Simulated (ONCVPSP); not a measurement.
**Np: what ONCVPSP 4.0.1 does with a changed input**

Command:

```bash
oncvpsp.x < Np.dat > Np.out
```

Input:

```
# ATOM AND REFERENCE CONFIGURATION
# atsym  z   nc   nv     iexc    psfile
  Np 93.00   13    5        3      upf
#
#   n    l    f
    1    0    2.00
    2    0    2.00
    2    1    6.00
    3    0    2.00
    3    1    6.00
    3    2   10.00
    4    0    2.00
    4    1    6.00
    4    2   10.00
    4    3   14.00
    5    0    2.00
    5    1    6.00
    5    2   10.00
    5    3    4.00
    6    0    2.00
    6    1    6.00
    6    2    1.00
    7    0    2.00
#
# PSEUDOPOTENTIAL AND OPTIMIZATION
# lmax
    3
#
#   l,   rc,      ep,       ncon, nbas, qcut
    0    2.65    0.00    4    8    4.00
    1    1.90    0.00    4    9    4.00
    2    2.55    0.00    3    7    4.20
    3    1.55    0.00    4    9   40.00
#
# LOCAL POTENTIAL
# lloc, lpopt,  rc(5),   dvloc0
    4    5    1.45    3.00
#
# VANDERBILT-KLEINMAN-BYLANDER PROJECTORs
# l, nproj, debl
    0    2    1.80
    1    2    1.60
    2    2    2.20
    3    1    1.90
#
# MODEL CORE CHARGE
# icmod, fcfact, rcfact
    2    0.35    0.80
#
# LOG DERIVATIVE ANALYSIS
# epsh1, epsh2, depsh
   -3.00    5.00    0.02
#
# OUTPUT GRID
# rlmax, drl
    6.00    0.01
#
# TEST CONFIGURATIONS
# ncnf
    4
# nvcnf
#   n    l    f
    5
    5    3    4.00
    6    0    2.00
    6    1    6.00
    6    2    1.00
    7    0    1.00
#
    5
    5    3    4.00
    6    0    2.00
    6    1    6.00
    6    2    1.00
    7    0    0.00
#
    5
    5    3    4.00
    6    0    2.00
    6    1    6.00
    6    2    0.00
    7    0    0.00
#
    5
    5    3    5.00
    6    0    2.00
    6    1    6.00
    6    2    1.00
    7    0    0.00
#
```

Output (end):

```

   Wellstate for l =  2  n =  8
     eigenvalue =   2.1111
     asymptotic potential =   2.6111
     half-point radius =  4.3527

Calculating optimized projector #   1

 for l=   2

    Fraction of norm inside rc  0.369296
    Optimizing pswf for qcut=   4.20 a_B^-1,  ecut=   8.82 Ha
    Residual kinetic energy error=  2.83D-06 Ha

    Energy error per electron        Cutoff
         Ha          eV             Ha
         0.01000     0.27211        3.50
         0.00100     0.02721        4.86
         0.00010     0.00272        6.09
         0.00001     0.00027        7.32

Calculating optimized projector #   2

 for l=   2

    Fraction of norm inside rc  0.169288
    Optimizing pswf for qcut=   4.20 a_B^-1,  ecut=   8.82 Ha
    Residual kinetic energy error=  4.51D-05 Ha

    Energy error per electron        Cutoff
         Ha          eV             Ha
         0.01000     0.27211        5.03
         0.00100     0.02721        5.83
         0.00010     0.00272        7.51
         0.00001     0.00027       32.48

Calculating optimized projector #   1

 for l=   3

    Fraction of norm inside rc  0.675685
    Optimizing pswf for qcut=  40.00 a_B^-1,  ecut= 800.00 Ha
    Residual kinetic energy error= -1.34D+12 Ha
 ERROR pspot:  first pseudo wave function has node,          program will stop
 ERROR pspot: try changing psp parameters for this l
```

**Question.** This input was made by a single change from one that runs to its end. What was changed?

**Answer.** The change: qcut of l = 3 set to 40.00. The program stops during the generation: "ERROR pspot: first pseudo wave function has node, program will stop".

Of two timed runs behind this (1 unconverged or failed), the shorter lasted 1.4 s of wall time and the longer 3.9 s, on one thread (processor not recorded).
